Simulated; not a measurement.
`C[N](C)[InH2]` + `N=C=O` → `O=C=[N][InH2]` + `CNC`  (ligand exchange at the In–N bond)

Computed with an electronic-structure code on PBE0-D4/def2-TZVP structures; ΔE is electronic, products minus reactants. CBS: MP2 limit from def2 TZ/QZ plus the TZ coupled-cluster correction, frozen cores. This one scheme is used for every species. DFT in def2-TZVPP. Elements past krypton have def2 core potentials. For In outer-core shells are correlated without core-valence functions, which leaves a few kJ/mol of doubt a bond. Each species was taken in one conformer, which may not be the lowest.

```json
{"species": "`C[N](C)[InH2]`", "r2SCAN energy (Eh)": "-325.91677"}
{"species": "`N=C=O`", "r2SCAN energy (Eh)": "-168.67190"}
{"species": "`O=C=[N][InH2]`", "r2SCAN energy (Eh)": "-359.48167"}
{"species": "`CNC`", "r2SCAN energy (Eh)": "-135.12872"}
```

Work out ΔE.

ΔE = (-359.48167) + (-135.12872) − (-325.91677) − (-168.67190) = -0.02172 Eh = -0.59 eV. CCSD(T)/CBS gives -0.59 eV.

Largest T1 diagnostic among the species: 0.018.

The D4 term adds +0.07 eV with B3LYP and +0.04 eV with PBE0; it sums over pairs of atoms, weighted by their polarisabilities, and B3LYP, whose exchange is more repulsive, gets the larger term. Leaving LDA and LC-ωPBE aside and taking each functional with its dispersion term where it has one, the values, not all of them listed here, spread over 0.23 eV, from BHLYP-D4 to PBE-D4. LDA lies +0.15 eV from PBE without D4.

B3LYP here is the variant with VWN-RPA as its local correlation; programs differ in this.

Wall-clock times of runs on species here (4 to 12 atoms): PBE0-D4/def2-TZVPP single point (4 runs), 0.8 to 2.5 s each; PBE-D4/def2-TZVPP single point (4 runs), 0.7 to 2.5 s each; PBE0-D4/def2-TZVP relaxation (4 runs), 12 to 21 s each; PBE0-D4/def2-TZVP vibrational analysis (4 runs), 16 s to 2.3 min each. They ran on 2 to 4 threads of Intel Xeon 6975P-C (where recorded). Some hosts were shared with other jobs. The program was a development build.
